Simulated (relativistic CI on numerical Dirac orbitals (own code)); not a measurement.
Sensitivity of the levels of Og69+ to α and to the nuclear radius

Computed by Dirac-Coulomb-Breit CI, orbitals from a KLI potential per configuration, derivatives by finite differences, unscaled Slater integrals, QED left out (own radial code, finite nucleus).

CI space (outside the closed core [Ar] 3d10 4p6): 4s2.4d10.4f3, 4s2.4d10.4f2.5s, 4s2.4d10.4f.5s2, 4s2.4d10.4f2.5p, 4s.4d10.4f4, 4s2.4d10.4f.5s.5p, 4s2.4d9.4f2.5s2, 4s2.4d10.4f2.5d. Levels of other configurations are missing.

With x = (α/α₀)² − 1 an excitation energy changes as ω = ω₀ + qx; K = 2q/ω₀ is the relative enhancement. Terms are leading LS components, so labels can repeat. The field-shift factor is F = δν/δ⟨r²⟩ for the transition from the lowest level.

Lowest level 4s2.4d10.4f3 4I°_9/2.

| Level | ω₀ (cm⁻¹) | q (cm⁻¹) | K | F (GHz/fm²) |
| --- | --- | --- | --- | --- |
| 4s2.4d10.4f3 2D°_3/2 | 97417 | 6335 | 0.13 | 12.2 |
| 4s2.4d10.4f3 2F°_5/2 | 159814 | 10430 | 0.131 | 21.6 |
| 4s2.4d10.4f3 4I°_11/2 | 453312 | 438800 | 1.94 | 260 |
| 4s2.4d10.4f3 2G°_9/2 | 499735 | 436500 | 1.75 | 264 |
| 4s2.4d10.4f3 2K°_13/2 | 534706 | 436400 | 1.63 | 270 |
| 4s2.4d10.4f3 4F°_5/2 | 540592 | 444100 | 1.64 | 271 |
| 4s2.4d10.4f3 2G°_7/2 | 542931 | 440500 | 1.62 | 271 |
| 4s2.4d10.4f3 4F°_3/2 | 544038 | 445800 | 1.64 | 272 |
| 4s2.4d10.4f3 2L°_15/2 | 575464 | 431000 | 1.5 | 273 |
| 4s2.4d10.4f3 4G°_7/2 | 591576 | 449400 | 1.52 | 280 |
| 4s2.4d10.4f3 4D°_5/2 | 614586 | 443600 | 1.44 | 279 |
| 4s2.4d10.4f3 2I°_11/2 | 615043 | 436000 | 1.42 | 277 |
| 4s2.4d10.4f3 4D°_1/2 | 615156 | 443000 | 1.44 | 279 |
| 4s2.4d10.4f3 4D°_3/2 | 615677 | 442100 | 1.44 | 278 |
| 4s2.4d10.4f3 2H°_9/2 | 659619 | 448300 | 1.36 | 288 |
| 4s2.4d10.4f3 2F°_7/2 | 811435 | 466100 | 1.15 | 312 |
| 4s2.4d10.4f3 4I°_13/2 | 939777 | 871800 | 1.86 | 522 |
| 4s2.4d10.4f3 2H°_9/2 | 992809 | 878000 | 1.77 | 530 |
| 4s2.4d10.4f3 4I°_15/2 | 1003150 | 873300 | 1.74 | 531 |
| 4s2.4d10.4f3 2H°_11/2 | 1005455 | 875000 | 1.74 | 530 |
| 4s2.4d10.4f3 4F°_7/2 | 1011305 | 880900 | 1.74 | 533 |
| 4s2.4d10.4f3 4S°_3/2 | 1024927 | 883400 | 1.72 | 535 |
| 4s2.4d10.4f3 2D°_5/2 | 1053452 | 882800 | 1.68 | 538 |

At this charge energies of transitions that change n are usually good to better than 1 %, and those within a shell (Δn = 0) to a few per cent.
